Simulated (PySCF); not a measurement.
BiCl3, singlet, at a GFN2-xTB geometry (such geometries of metal compounds can be far from the true shape) (core potentials on Bi).

Here is a job for PySCF.
```python
from pyscf import gto, scf, dft, solvent

mol = gto.Mole()
mol.atom = '''
    Bi   -0.001148   -0.000252    0.502865
    Cl   -1.824113   -1.016848   -0.823066
    Cl    0.033889    2.090390   -0.817268
    Cl    1.795830   -1.072313   -0.814828
'''
mol.basis = 'def2-svp'
mol.ecp = {'Bi': 'def2-svp'}
mol.charge = 0
mol.spin = 0
mol.verbose = 4
mol.build()

mf = dft.RKS(mol)
mf.xc = 'b3lyp'
mf = mf.PCM()
mf.with_solvent.method = 'IEF-PCM'
mf.with_solvent.eps = 19.264
mf.with_solvent.r_probe = 0.5
mf.kernel()
```

### Question
Predict the HOMO-LUMO gap from B3LYP/def2-SVP, IEF-PCM(2-propanol) (PySCF).

### Answer
6.10 eV

### Question
What is the computed dipole moment (B3LYP/def2-SVP, IEF-PCM(2-propanol))?

### Answer
5.51 D

### Question
Predict the number of basis functions from B3LYP/def2-SVP, IEF-PCM(2-propanol).

### Answer
80

### Question
Estimate the total energy that B3LYP/def2-SVP, IEF-PCM(2-propanol) returns for this input.

### Answer
-1595.0370 Eh
